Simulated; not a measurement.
Two members of one family (Oligo(thienothiophene)), computed with an electronic-structure code in the gas phase. Binding counts from free atoms in the multiplicity of their measured ground term, without zero-point energy. The structures are stationary points that may keep the symmetry of their start.

First: c1cc2sc(-c3cc4sc(-c5cc6sccc6s5)cc4s3)cc2s1 (singlet, charge 0, r2SCAN-D4/def2-SVP geometry).

Cartesian coordinates in Å:
```
C -0.6570 -4.9003 6.7214
C -0.2480 -5.2704 5.4603
C -0.2642 -4.1582 4.5775
S 0.1123 -3.9102 2.9048
C -0.2932 -2.1992 3.0194
C -0.1786 -1.3575 1.8577
C 0.2287 -1.7074 0.5755
C 0.2103 -0.6004 -0.2987
S 0.5873 -0.3524 -1.9728
C 0.1804 1.3583 -1.8572
C 0.2942 2.1997 -3.0191
C 0.7040 1.8502 -4.2996
C 0.6853 2.9598 -5.1757
S 1.0639 3.2156 -6.8474
C 0.6562 4.9000 -6.7218
C 0.2472 5.2701 -5.4607
C 0.2634 4.1580 -4.5779
S -0.1162 3.9096 -2.9056
C -0.2277 1.7079 -0.5752
C -0.2089 0.6001 0.2984
S -0.5872 0.3525 1.9727
C -0.7030 -1.8497 4.2999
C -0.6838 -2.9600 5.1754
S -1.0620 -3.2154 6.8487
H -0.7461 -5.5339 7.6049
H 0.0459 -6.2855 5.1891
H 0.5219 -2.7222 0.2994
H 1.0012 0.8361 -4.5750
H 0.7445 5.5333 -7.6056
H -0.0484 6.2845 -5.1901
H -0.5232 2.7221 -0.2984
H -0.9993 -0.8353 4.5756
```

```tsv
level	HOMO (eV)	LUMO (eV)	gap (eV)	binding per atom (eV)
PBE-D4/def2-SVP	-4.58	-2.66	1.92	5.55
PBE0-D4/def2-SVP	-5.39	-2.17	3.22	5.39
```

Second: c1cc2sc(-c3cc4sc(-c5cc6sc(-c7cc8sccc8s7)cc6s5)cc4s3)cc2s1 (singlet, charge 0, r2SCAN-D4/def2-SVP geometry).

```xyz
42

C     1.1278  -10.9565    2.8319
C     0.4514  -10.4445    1.7488
C     0.5319   -9.0269    1.7271
S    -0.0677   -7.7760    0.6847
C     0.6713   -6.5268    1.6865
C     0.5258   -5.1425    1.3243
C    -0.1532   -4.6002    0.2386
C    -0.0696   -3.1914    0.2216
S    -0.6713   -1.9405   -0.8200
C     0.0712   -0.6913    0.1809
C    -0.0740    0.6911   -0.1807
C    -0.7504    1.2342   -1.2683
C    -0.6674    2.6422   -1.2843
S    -1.2656    3.8932   -2.3268
C    -0.5273    5.1425   -1.3243
C    -0.6720    6.5266   -1.6872
C    -1.3494    7.0676   -2.7711
C    -1.2647    8.4793   -2.7891
S    -1.8616    9.7362   -3.8259
C    -1.1230   10.9568   -2.8329
C    -0.4452   10.4444   -1.7512
C    -0.5277    9.0259   -1.7285
S     0.0725    7.7754   -0.6884
C     0.1484    4.5995   -0.2361
C     0.0653    3.1915   -0.2200
S     0.6643    1.9407    0.8231
C     0.7496   -1.2345    1.2676
C     0.6658   -2.6413    1.2841
S     1.2676   -3.8936    2.3246
C     1.3473   -7.0671    2.7732
C     1.2654   -8.4790    2.7896
S     1.8608   -9.7347    3.8277
H     1.2395  -12.0047    3.1099
H    -0.0688  -11.0633    1.0164
H    -0.6796   -5.2085   -0.4987
H    -1.2733    0.6256   -2.0079
H    -1.8779    6.4593   -3.5076
H    -1.2347   12.0049   -3.1109
H     0.0786   11.0620   -1.0208
H     0.6713    5.2081    0.5035
H     1.2760   -0.6261    2.0049
H     1.8723   -6.4576    3.5117
```

Question: Estimate how these quantities change from the first to the second (second minus first).

Answer: 
```json
{"level": "PBE-D4/def2-SVP", "Δ HOMO (eV)": "0.09", "Δ LUMO (eV)": "-0.16", "Δ gap (eV)": "-0.25", "Δ binding per atom (eV)": "0.05"}
{"level": "PBE0-D4/def2-SVP", "Δ HOMO (eV)": "0.13", "Δ LUMO (eV)": "-0.20", "Δ gap (eV)": "-0.33", "Δ binding per atom (eV)": "0.05"}
```

Time and hardware: 13 timed runs behind this (inputs of 32 to 42 atoms) took 6 to 46 s of wall time each (median 17 s), on one NVIDIA H100 GPU, with 2 threads of AMD EPYC 7R13. For example: PBE-D4/def2-SVP single point (5 runs), 6 to 21 s each; PBE0-D4/def2-SVP single point (5 runs), 6 to 23 s each; r2SCAN-D4/def2-SVP relaxation (2 runs), 13 to 46 s each. Launch command: `dft run in.yaml --threads 2 --pin off --events-out ev --progress --plain --max-ram 32768MiB --backend cuda --devices 0, --max-vram 18GiB`. This isn't a like-for-like benchmark. The hosts and some GPUs were shared, so the times are rough. The program was a development build.
